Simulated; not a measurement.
Input (RPA@PBE/def2-TZVPP):

Input:
```yaml
crystal:
  periodic: [false, false, false]
  atoms:
    - {symbol: Sc, position_ang: [0.37429855, -0.23741291, 0.33589731]}
    - {symbol: Cl, position_ang: [1.28332585, 0.51471529, -1.63496339]}
    - {symbol: Cl, position_ang: [-1.74569464, -0.22144053, 1.22003142]}
basis:
  gaussian:
    orbitals: def2-TZVPP
hamiltonian:
  xc: pbe
magnetization: {spin_polarized: true, initial_magnetization: 1}
correlation: {method: rpa, electrons: outside_noble_gas}
```

Output:

```
Functional definition: PBE
integrals: 0.19 GiB planned
938 factors; integrals over basis functions are off by at most 9.0e-4 eV
mean field: 0.52 GiB planned
mean field evaluation 1: about -45730.0237 eV, gradient 2.5e1 eV
mean field evaluation 2: about -45730.0157 eV, gradient 2.5e1 eV
mean field evaluation 4: about -45732.5638 eV, gradient 1.3e1 eV
mean field evaluation 8: about -45733.3831 eV, gradient 5.8e-1 eV
mean field evaluation 16: about -45733.3787 eV, gradient 7.1e-4 eV
mean field evaluation 32: about -45733.0655 eV, gradient 8.6e-3 eV
mean field evaluation 64: about -45732.2207 eV, gradient 1.9e-5 eV
mean field evaluation 96: about -45732.3251 eV, gradient 9.6e-1 eV
mean field evaluation 128: about -45733.3788 eV, gradient 7.1e-2 eV
mean field evaluation 160: about -45733.2843 eV, gradient 3.9e-1 eV
mean field -45733.37873125 eV, -1680.6706691759 hartree, gradient 6.2e-6 eV, S^2 0.751720; 15 other end points of the search recorded, 0 dependent functions left out
19 core orbitals not correlated
reference -45685.10005715 eV, -1678.8964606274 hartree; 9, 8 occupied and 120, 121 virtual orbitals, 938 factors
Total energy: -45705.32047815 eV, -1679.6395473931 hartree
```

The spin state was set by rule; other spins were not relaxed.
